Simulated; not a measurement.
`CB(F)[SiH2]F` + `O[SiH2]P[SiH3]` → `F[SiH2]P[SiH3]` + `CB(F)[SiH2]O`  (redistribution)

Isolated molecules relaxed with PBE0-D4/def2-TZVP; ΔE leaves out vibrations. CCSD(T)/CBS is the MP2 limit (def2-TZVPP, def2-QZVPP) plus CCSD(T) − MP2 in def2-TZVPP, frozen cores. Each species was taken in one conformer, which may not be the lowest.

`CB(F)[SiH2]F`:

Cartesian coordinates in Å:
```
C -0.762 0.548 -1.284
B -0.624 -0.372 -0.039
F -1.600 -1.227 0.260
Si 0.979 -0.371 1.225
F 2.057 0.713 0.721
H -1.665 0.362 -1.868
H -0.756 1.597 -0.962
H 0.118 0.451 -1.931
H 0.593 -0.006 2.616
H 1.659 -1.695 1.263
```

`O[SiH2]P[SiH3]`:

Cartesian coordinates in Å:
```
O -0.517 1.806 0.594
Si -0.960 0.351 1.232
P -0.496 -1.465 -0.007
Si 1.375 -0.659 -0.965
H -0.865 2.043 -0.267
H -2.422 0.304 1.507
H -0.193 0.239 2.494
H -1.360 -1.113 -1.080
H 1.161 0.596 -1.731
H 2.364 -0.414 0.115
H 1.913 -1.688 -1.893
```

`F[SiH2]P[SiH3]`:

```xyz
10

F     1.919    0.553    1.734
Si    1.342    0.940    0.291
P     0.711   -0.955   -0.722
Si   -1.418   -0.926    0.018
H     0.245    1.915    0.515
H     2.432    1.569   -0.497
H     0.426   -0.267   -1.935
H    -2.105    0.367   -0.239
H    -1.379   -1.176    1.482
H    -2.172   -2.019   -0.647
```

`CB(F)[SiH2]O`:

```xyz
11

C     1.061   -1.026   -0.853
B     0.813    0.402   -0.283
F     1.791    1.305   -0.375
Si   -0.903    1.011    0.646
O    -2.092   -0.145    0.627
H     1.238   -1.705   -0.006
H     1.929   -1.088   -1.513
H     0.177   -1.420   -1.363
H    -1.489    2.184   -0.056
H    -0.588    1.428    2.048
H    -1.936   -0.947    1.126
```

```
         species  CCSD(T)/CBS(def2) energy (Eh)
  `CB(F)[SiH2]F`                     -554.63190
`O[SiH2]P[SiH3]`                     -998.53035
`F[SiH2]P[SiH3]`                    -1022.56126
  `CB(F)[SiH2]O`                     -530.59780
```

(1) Work out ΔE.

Largest T1 diagnostic among the species: 0.013.

Answers

(1) ΔE = (-1022.56126) + (-530.59780) − (-554.63190) − (-998.53035) = 0.00319 Eh = +2.0 kcal/mol.

Wall-clock times of runs on species here (10 to 11 atoms): PBE0-D4/def2-TZVPP single point (4 runs), 1.8 to 6 s each on 2 to 4 threads; MP2/def2-QZVPP single point (4 runs), 14 to 39 s each on 2 to 4 threads; PBE0-D4/def2-TZVP relaxation (4 runs), 28 s to 2.1 min each on 2 to 4 threads; CCSD(T)/def2-TZVPP single point (4 runs), 35 s to 9.7 min each on 2 to 4 threads; PBE0-D4/def2-TZVP vibrational analysis, 3.6 min on 2 threads. They ran on various Arm Neoverse and Intel Xeon processors. The hosts were shared, so the times are rough. The program was a development build.
